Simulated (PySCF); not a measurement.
## 2p core levels of `F[C@@H]1[SiH2]C=CS1`

Compound: C3H5FSSi.
Numbering: `[F:1][C@@H:2]1[SiH2:3][CH:4]=[CH:5][S:6]1`

The calculation used delta-SCF UKS SCAN, pcX-2 on the ionised atom, pcseg-1 elsewhere, spin-free X2C in PySCF 2.14.0. These are vertical core ionisation energies against the vacuum level, from separate self-consistent calculations with and without the core hole. The 2p values add to the ΔSCF energy of one spin-free hole a correction within the shell (spin–orbit coupling, ligand field). The splitting includes the ligand field, and 2p3/2 is the mean of two sublevels.

When a 2p electron fills a 1s hole, the emitted photon carries the energy difference of the two hole states (Kα1 from 2p3/2, Kα2 from 2p1/2), here at the ground state's geometry.

| atom | Kα1 (eV) | Kα2 (eV) | 2p3/2 binding energy (eV) |
| --- | --- | --- | --- |
| Si3 | 1739.75 | 1739.13 | 106.94 |

What are the 1s and 2p1/2 binding energies?

1s = Kα1 + 2p3/2, and 2p1/2 = 1s − Kα2:

```tsv
atom	environment	1s (eV)	2p1/2 (eV)
Si3	SiH2 silicon	1846.69	107.56
```

And the 1s levels of the other atoms?

C4 (alkene CH carbon) 289.76 eV; C5 (alkene CH carbon) 291.26 eV; C2 (sp3 C–F carbon) 292.93 eV; F1 (alkyl fluorine) 692.16 eV; S6 (sulfide sulfur) 2477.32 eV.

Not every level is listed. The unrestricted hole states depart most from a pure doublet (⟨S²⟩ = 0.75; over 0.85 named) for C 1s of C5 (0.87), which makes this value less certain. Geometry: GFN2-xTB, one conformer, isolated molecule.

Run time: the PySCF run behind this (11 atoms in its input) needed 2.2 min of wall time on one thread of Arm Neoverse N1, with a peak memory of 0.45 GiB. The host was shared with other jobs.
